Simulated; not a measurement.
Z-matrix (Å, degrees):
```
Si
Si 1 2.383
B 1 1.978 2 102.5
H 1 1.492 2 108.5 3 121.7
H 1 1.492 2 106.9 3 -121.1
N 2 1.727 1 114.3 3 69.1
C 2 1.868 1 109.6 3 -54.3
H 2 1.491 1 106.5 3 -174.5
H 3 1.198 1 121.0 2 -82.5
H 3 1.197 1 121.2 2 89.4
H 6 1.008 2 118.4 1 76.2
H 6 1.008 2 119.6 1 -62.8
H 7 1.093 2 111.0 1 66.4
H 7 1.093 2 110.5 1 -173.5
H 7 1.093 2 110.8 1 -53.1
```

The species carries charge 0 and has multiplicity 1.

Task: List the r2SCAN/def2-TZVPP orbital energies in eV. (Estimate.)

Result: the program gave: Occupied: -1791.09, -1790.16, -384.89, -272.69, -180.56, -141.48, -140.71, -96.35, -96.35, -96.32, -95.57, -95.57, -95.53, -22.28, -18.24, -14.20, -12.98, -12.54, -11.76, -10.49, -10.41, -9.47, -9.11, -8.33, -8.13, -7.85, -7.17, -5.89. Lowest empty: -2.86, -0.12, 0.44, 1.05, 1.28, 1.56, 1.59, 1.96.
